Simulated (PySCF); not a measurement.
Simulated C 1s region for `C(OC)(OC)(OC)OC` (tetramethoxymethane), binding energy against the vacuum level.

Every computed line was given a Gaussian of 1.0 eV full width at half maximum and an area set by the number of equivalent atoms; the highest printed point is 100. Computed, not measured: delta-SCF UKS SCAN, pcX-2 on the ionised atom, pcseg-1 elsewhere, spin-free X2C (PySCF 2.14.0).

(binding energy (eV), intensity): (290.6, 0), (290.8, 1), (291.0, 5), (291.2, 14), (291.4, 32), (291.6, 59), (291.8, 86), (292.0, 100), (292.2, 94), (292.4, 70), (292.6, 42), (292.8, 20), (293.0, 8), (293.2, 2), (293.4, 1), (293.6, 0), (293.8, 0), (294.0, 0), (294.2, 0), (294.4, 0), (294.6, 0), (294.8, 1), (295.0, 2), (295.2, 5), (295.4, 11), (295.6, 18), (295.8, 24), (296.0, 25), (296.2, 21), (296.4, 14), (296.6, 8), (296.8, 3), (297.0, 1), (297.2, 0), (297.4, 0)

**Question.** Count the maxima, the lines and the sites behind this envelope.

**Answer.** The curve has 2 maxima (at 292.0 and 295.9 eV). Under it lie 2 lines from 2 inequivalent carbon sites.

**Question.** Decompose the envelope and assign each component. Numbering: `[CH3:1][O:2][C:3]([O:4][CH3:5])([O:6][CH3:7])[O:8][CH3:9]`.

**Answer.** 
```json
{"position (eV)": "292.04", "relative area": "4", "line": "C 1s", "atoms": "C1/C5/C7/C9", "environment": "methoxy carbon"}
{"position (eV)": "295.95", "relative area": "1", "line": "C 1s", "atoms": "C3", "environment": "sp3 carbon bearing three or more oxygens"}
```

Lowest listed C 1s: C1/C5/C7/C9, bonded to O and 3 H. Highest, 3.91 eV above it: C3, bonded to 4 O.

The curve has no shake-up lines and no vibrational structure. The first atom of each set that the bonding makes equivalent was ionised and stands for the set. Isolated species at its PBE0-D3(BJ)/def2-SVP geometry (one conformer only).

Shape of the structure used: `[CH3:1][O:2][C:3]([O:4][CH3:5])([O:6][CH3:7])[O:8][CH3:9]`: C1–O2–C3–O4 -54°, O2–C3–O4–C5 175°, O2–C3–O6–C7 65°, O2–C3–O8–C9 53°.

Run time: the PySCF run behind this (21 atoms in its input) needed 74 s on one thread (processor not recorded).
